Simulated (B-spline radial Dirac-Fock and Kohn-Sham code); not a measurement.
## Auger decay of the N7 hole in Th⁷⁺

System: thorium as Th⁷⁺ in the configuration 1s2 2s2 2p6 3s2 3p6 3d10 4s2 4p6 4d10 4f14 5s2 5p6 5d10 6s2 6p3.

Level of theory: independent-particle radiative and Coulomb Auger rates from relativistic LDA hole-state orbitals, with Dirac-Fock energies; an atomic code on a B-spline grid. Kinetic energies are configuration averages from the vacuum level; the two-hole energies are estimated from single-hole states.

| transition | kinetic energy (eV) | width (meV) | share (%) |
| --- | --- | --- | --- |
| N7-O3P1 | 6.18 | 6.18 | 11.5 |
| N7-O3P2 | 26.64 | 1.19 | 2.2 |
| N7-O3P3 | 37.43 | 4.06 | 7.6 |
| N7-O4O4 | 39.46 | 1.52 | 2.8 |
| N7-O4O5 | 46.35 | 15.9 | 29.7 |
| N7-O5O5 | 53.70 | 14.0 | 26.0 |
| N7-O5P1 | 109.1 | 1.62 | 3.0 |
| N7-O5P2 | 129.5 | 0.954 | 1.8 |
| N7-O4P3 | 133.1 | 2.11 | 3.9 |
| N7-O5P3 | 140.2 | 4.69 | 8.7 |

Channels within a few eV of threshold rest on estimated energies and may be closed in reality. The listed channels hold 97 % of the non-radiative rate. Summed by principal shells, of 0.0537 eV in all: NOO 58.5 %, NOP 40.7 %, NPP 0.8 %.

Values without a named source are computed, but for edge energies of neutral atoms, which are taken from tables.
